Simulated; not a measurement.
Results of a calculation; reference values are marked as such.
Problem. Coulomb parameter of the 5d shell of the mercury ion Hg3+ in the model configuration [Xe] 4f14 5d7 6p2, as a second difference U = [E(n + 0.5) + E(n - 0.5) - 2 E(n)] / (0.5)^2 with all orbitals relaxed. "Bare": the charge of the atom changes with n. "Screened": the 6p shell takes up the change at fixed total charge, which measures U(5d,5d) + U(6p,6p) - 2 U(5d,6p). Code: a radial shooting solver on a logarithmic mesh with Libxc functionals. Model: scalar-relativistic Kohn-Sham, PBE, spin-unpolarised, spherical densities, point nucleus. Estimate both.

Solution. U(bare) = 14.500 eV, U(screened by 6p) = 2.663 eV, against the Slater integral F0(5d,5d) = 18.555 eV with frozen orbitals.

Time and hardware: 5 timed runs behind this took 0.23 to 0.24 s of wall time each (median 0.23 s), on one thread (processor not recorded).
